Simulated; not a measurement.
All-electron atom: Cf in [Rn] 5f10 7s1 7p1 (not the ground configuration). Calculated with a radial shooting solver on a logarithmic mesh with Libxc functionals: scalar-relativistic Kohn-Sham, AM05, spin-polarised, spherical densities, point nucleus; open shells are filled with parallel spins first (spin-orbit coupling, left out, can overturn this in heavy ions).

Unscreened Slater integrals over Kohn-Sham orbitals (eV). They are taken over the spin-up orbitals. Empty in this configuration: 6d.

\begin{tabular}{lr}
integral & value \\ \hline
F0(7p,7p) & 4.3839 \\
F2(7p,7p) & 2.3750 \\
F0(7p,7s) & 5.0738 \\
G1(7p,7s) & 2.6259 \\
F0(7p,5f) & 5.6910 \\
F2(7p,5f) & 0.71334 \\
G2(7p,5f) & 0.17579 \\
G4(7p,5f) & 0.15331 \\
F0(7p,6p) & 5.6006 \\
F2(7p,6p) & 1.0305 \\
G0(7p,6p) & 0.16499 \\
G2(7p,6p) & 0.22114 \\
F0(7p,6d) & 5.1523 \\
F2(7p,6d) & 2.0668 \\
G1(7p,6d) & 1.8445 \\
G3(7p,6d) & 1.2190 \\
F0(7s,7s) & 6.4960 \\
F0(7s,5f) & 8.2757 \\
G3(7s,5f) & 0.44319 \\
F0(7s,6p) & 8.0532 \\
G1(7s,6p) & 0.77518 \\
F0(7s,6d) & 6.8023 \\
G2(7s,6d) & 2.9430 \\
F0(5f,5f) & 21.101 \\
F2(5f,5f) & 10.293 \\
F4(5f,5f) & 6.6695 \\
F6(5f,5f) & 4.8799 \\
F0(5f,6p) & 16.763 \\
F2(5f,6p) & 7.3246 \\
G2(5f,6p) & 4.8816 \\
G4(5f,6p) & 3.5660 \\
F0(5f,6d) & 9.7094 \\
F2(5f,6d) & 2.5646 \\
F4(5f,6d) & 1.2719 \\
G1(5f,6d) & 1.4574 \\
G3(5f,6d) & 1.0335 \\
G5(5f,6d) & 0.76191 \\
F0(6p,6p) & 14.871 \\
F2(6p,6p) & 8.0859 \\
F0(6p,6d) & 9.3625 \\
F2(6p,6d) & 3.7189 \\
G1(6p,6d) & 3.6975 \\
G3(6p,6d) & 2.2735 \\
F0(6d,6d) & 7.3356 \\
F2(6d,6d) & 3.5705 \\
F4(6d,6d) & 2.2746 \\
\end{tabular}

Derived for the open shells (J is the average intra-shell exchange parameter used in DFT+U). 5f: F4/F2 = 0.648, F6/F2 = 0.474, J = (286 F2 + 195 F4 + 250 F6)/6435 = 0.8492 eV. 7p: J = F2/5 = 0.4750 eV.

The run behind this took 0.6 s on one thread of Arm Neoverse N1. The host was shared, so the time is rough.
